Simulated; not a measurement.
Yb III, 68 electrons, occupied as [Kr] 4d10 4f14 5s2 5p5.75 5d0.25 (fractional occupations, a model configuration).

Method: scalar-relativistic Kohn-Sham, RPBE, spin-polarised, spherical densities, point nucleus; open shells are filled with parallel spins first (spin-orbit coupling, left out, can overturn this in heavy ions); computed with a radial shooting solver on a logarithmic mesh with Libxc functionals.

Energy parts (eV):
part                      energy
total                 -382573.48
kinetic                416982.91
electron-nucleus      -940762.20
Hartree                149176.02
exchange-correlation    -7970.21

Orbitals (lengths in bohr, moments of r in powers of bohr; r(90%) holds 90 % of the orbital's charge):
\begin{tabular}{lrrr}
orbital & occ. & eigenvalue (eV) & r(90%) \\ \hline
1s up & 1 & -61263.77 & 0.0357 \\
1s down & 1 & -61263.75 & 0.0357 \\
2s up & 1 & -10392.41 & 0.129 \\
2s down & 1 & -10392.40 & 0.129 \\
2p up & 3 & -9159.412 & 0.121 \\
2p down & 3 & -9159.392 & 0.121 \\
3s up & 1 & -2354.298 & 0.318 \\
3s down & 1 & -2354.295 & 0.318 \\
3p up & 3 & -1982.708 & 0.323 \\
3p down & 3 & -1982.702 & 0.323 \\
3d up & 5 & -1530.935 & 0.305 \\
3d down & 5 & -1530.925 & 0.305 \\
4s up & 1 & -475.5722 & 0.701 \\
4s down & 1 & -475.5613 & 0.701 \\
4p up & 3 & -353.6728 & 0.754 \\
4p down & 3 & -353.6613 & 0.754 \\
4d up & 5 & -193.3548 & 0.843 \\
4d down & 5 & -193.3350 & 0.843 \\
4f up & 7 & -18.4430 & 1.37 \\
4f down & 7 & -18.3469 & 1.36 \\
5s up & 1 & -70.6158 & 1.74 \\
5s down & 1 & -70.3190 & 1.74 \\
5p up & 3 & -42.9752 & 2.11 \\
5p down & 2.75 & -42.6223 & 2.12 \\
5d up & 0.25 & -13.9346 & 3.83 \\
5d down & 0 & -13.6032 & 3.79 \\
6s up & 0 & -15.7637 & 4.69 \\
6s down & 0 & -15.4755 & 4.61 \\
6p up & 0 & -11.1237 & 5.78 \\
6p down & 0 & -10.6706 & 5.71 \\
\end{tabular}

The highest occupied level is 5d up at -13.935 eV. The configuration is held as typed, so some empty levels lie below it. Spin moment in Bohr magnetons: 0.5. The density falls to 0.001 e/bohr^3 at r = 3.40 bohr.

The run behind this needed 0.49 s (wall time) on one thread (processor not recorded).
